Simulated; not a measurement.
The same group exchange along the group B, Al, Ga, In.

Computed with an electronic-structure code on PBE0-D4/def2-TZVP structures; ΔE is electronic, products minus reactants. CCSD(T)/CBS is the MP2 limit (def2-TZVPP, def2-QZVPP) plus CCSD(T) − MP2 in def2-TZVPP, frozen cores. This one scheme is used for every species. For Ga, Se outer-core shells are correlated without core-valence functions, which leaves a few kJ/mol of doubt a bond. Scalar relativity is left out up to krypton. One conformer a species, not always the lowest.

Problem. Order these by ΔE at CCSD(T)/CBS, lowest first. (An estimate is asked.)
A. `[AlH2][SeH]` + `C#CO` → `OC#C[SeH]` + `[AlH3]`
B. `[GaH2][SeH]` + `C#CO` → `OC#C[SeH]` + `[GaH3]`
C. `B[SeH]` + `C#CO` → `OC#C[SeH]` + BH₃

Solution. C (+143.6 kJ/mol), B (+167.1 kJ/mol), A (+177.1 kJ/mol).

Largest T1 diagnostic: 0.013, for `C#CO`.

Wall-clock times of runs on species here: CCSD(T)/def2-QZVPP single point (5 runs), 4.6 s to 3.2 min each. They ran on 2 to 4 threads of Arm Neoverse V2 (where recorded). Some shared hosts; development build.
